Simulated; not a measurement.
Two members of one family (Series BCl2X), computed with an electronic-structure code in the gas phase. The two geometries come from different levels. A negative affinity means that the extra electron isn't bound at that geometry and level; within about 0.2 eV of zero the sign isn't settled. Binding counts from free atoms in the multiplicity of their measured ground term, without zero-point energy. A dash marks a value that wasn't run or was left out as unsound. The structures are stationary points that may keep the symmetry of their start. Remarks come from the PBE and PBE0 runs and from stability tests at other levels; not every state was tested. A HOMO above zero means that the electron is unbound at that level and held by the basis, or that self-interaction error raises the level; the energy of removing that electron tells which.

First: BCl2(OMe) (singlet, charge 0, B3LYP-D4/def2-SVP geometry).

```xyz
8

B     0.7361    0.1566   -1.0716
Cl    0.9148   -1.5978   -1.2949
Cl    1.5141    1.2500   -2.2181
O     0.0346    0.6861   -0.0707
C    -0.6608   -0.0004    0.9568
H    -1.6979    0.3667    0.9804
H    -0.1832    0.2283    1.9218
H    -0.6577   -1.0893    0.7963
```

```json
{"level": "PBE-D4/def2-TZVPD", "HOMO (eV)": "-7.52", "LUMO (eV)": "-1.36", "gap (eV)": "6.16", "vertical EA (eV)": "-0.61", "binding per atom (eV)": "4.15"}
{"level": "BLYP-D4/def2-TZVP", "HOMO (eV)": "-7.28", "LUMO (eV)": "-1.07", "gap (eV)": "6.21", "vertical EA (eV)": "–", "binding per atom (eV)": "4.02"}
{"level": "r2SCAN-D4/def2-TZVPD", "HOMO (eV)": "-7.86", "LUMO (eV)": "-1.00", "gap (eV)": "6.86", "vertical EA (eV)": "-0.79", "binding per atom (eV)": "4.08"}
{"level": "PBE0-D4/def2-SVP", "HOMO (eV)": "-8.72", "LUMO (eV)": "0.08", "gap (eV)": "8.81", "vertical EA (eV)": "–", "binding per atom (eV)": "4.13"}
{"level": "ωB97M-V/def2-TZVP", "HOMO (eV)": "-11.18", "LUMO (eV)": "1.85", "gap (eV)": "13.03", "vertical EA (eV)": "–", "binding per atom (eV)": "4.06"}
```

Remarks: HOMO above zero (-1 doublet).

Second: BCl2Et (singlet, charge 0, r2SCAN-D4/def2-SVP geometry).

```xyz
10

B    -0.312   -1.315   -0.239
Cl   -1.056   -1.636   -1.806
Cl    0.729   -2.561    0.445
C    -0.494    0.065    0.465
C     0.553    1.063   -0.070
H    -0.378   -0.041    1.557
H    -1.507    0.459    0.271
H     0.442    2.048    0.411
H     1.578    0.710    0.123
H     0.447    1.208   -1.157
```

Task: Estimate how these quantities change from the first to the second (second minus first).

Result: 
```json
{"level": "PBE-D4/def2-TZVPD", "Δ HOMO (eV)": "0.05", "Δ LUMO (eV)": "-0.97", "Δ gap (eV)": "-1.02", "Δ vertical EA (eV)": "0.44", "Δ binding per atom (eV)": "-0.10"}
{"level": "BLYP-D4/def2-TZVP", "Δ HOMO (eV)": "-0.04", "Δ LUMO (eV)": "-1.00", "Δ gap (eV)": "-0.96", "Δ vertical EA (eV)": "–", "Δ binding per atom (eV)": "-0.10"}
{"level": "r2SCAN-D4/def2-TZVPD", "Δ HOMO (eV)": "0.08", "Δ LUMO (eV)": "-1.00", "Δ gap (eV)": "-1.08", "Δ vertical EA (eV)": "0.53", "Δ binding per atom (eV)": "-0.08"}
{"level": "PBE0-D4/def2-SVP", "Δ HOMO (eV)": "0.00", "Δ LUMO (eV)": "-1.13", "Δ gap (eV)": "-1.13", "Δ vertical EA (eV)": "–", "Δ binding per atom (eV)": "-0.08"}
{"level": "ωB97M-V/def2-TZVP", "Δ HOMO (eV)": "0.09", "Δ LUMO (eV)": "-1.07", "Δ gap (eV)": "-1.16", "Δ vertical EA (eV)": "–", "Δ binding per atom (eV)": "-0.08"}
```

Remarks: HOMO above zero (-1 doublet).

Timing: 18 timed runs behind this (inputs of 8 to 10 atoms) needed 1.6 to 60 s of wall time each (median 7.3 s), on 4 threads of Arm Neoverse V1 or Intel Xeon at 2.5 GHz. Among them: PBE0-D4/def2-SVP single point (2 runs, 8 to 10 atoms), 1.6 to 3.1 s each; BLYP-D4/def2-TZVP single point (2 runs, 8 to 10 atoms), 1.6 to 4.4 s each; PBE-D4/def2-TZVPD single point (4 runs, 8 to 10 atoms), 3.6 to 26 s each; B3LYP-D4/def2-SVP relaxation (8 atoms), 9.6 s; r2SCAN-D4/def2-TZVPD single point (4 runs, 8 to 10 atoms), 6 to 60 s each; r2SCAN-D4/def2-SVP relaxation (10 atoms), 37 s. Launch command: `dft run in.yaml --threads 4 --pin off --events-out ev --progress --plain --max-ram 3916MiB`. Each time covers all that its run computed. The hosts were shared, and the program was a development build.
